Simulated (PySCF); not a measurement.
PySCF input:

```python
from pyscf import gto, scf, dft

mol = gto.M(
    atom='''
    Si   -0.00000000   -0.00000000   -1.95292654
    I     0.00000000    0.00000000    0.51586739
    ''',
    basis='def2-tzvpd',
    ecp='def2-tzvp',
    charge=0,
    spin=1,
    symmetry='C2v',
    verbose=4,
)

mf = dft.UKS(mol, xc='m06l').density_fit(auxbasis='def2-universal-jkfit')
mf.grids.level = 4
mf.conv_tol = 1e-9
mf.max_cycle = 100
mf.max_memory = 1500
mf.kernel()
if not mf.converged:
    mf = mf.newton()
    mf.kernel(mf.make_rdm1())
mf.analyze()
```

Question: What final total energy does it print?

Answer: -587.32925 Eh (M06-L/def2-TZVPD).
